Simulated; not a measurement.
Values are calculated unless marked as measured or tabulated.
Polarisability of neutral astatine, [Hg] 6p5, at imaginary frequency. Level of theory: scalar-relativistic Kohn-Sham, LDA (Slater exchange, Perdew-Wang correlation), spin-polarised, spherical densities, finite nucleus; open shells are filled with parallel spins first (spin-orbit coupling, left out, can overturn this in heavy ions); Fermi nuclear charge, rms radius 5.5391 fm (a radial shooting solver on a logarithmic mesh with Libxc functionals). Response by self-consistent Sternheimer equations with the Hartree and adiabatic LDA kernel, the relativistic mass of each level held fixed and spin-orbit coupling left out.

w (hartree),alpha1(iw) (bohr^3)
0.00266,41.44
0.0143,41.36
0.0360,40.97
0.0697,39.75
0.118,37.05
0.186,32.43
0.280,26.19
0.413,19.37
0.605,13.15
0.892,8.284
1.35,4.895
2.12,2.692
3.59,1.293
6.94,0.4739
17.5,0.1094

Static values: alpha1 = 41.44 bohr^3 (6.141 angstrom^3; uncoupled 67.72). C6 = 513.6, triple-dipole C9 = 14960 atomic units. One-pole (London) frequency 4 C6 / (3 alpha1^2) = 0.399 hartree, against 0.242 for minus the highest occupied eigenvalue. Recommended static value: 42 bohr^3 (Schwerdtfeger and Nagle, 2023 table).

The run behind this took 2.4 s of wall time on one thread (processor not recorded).
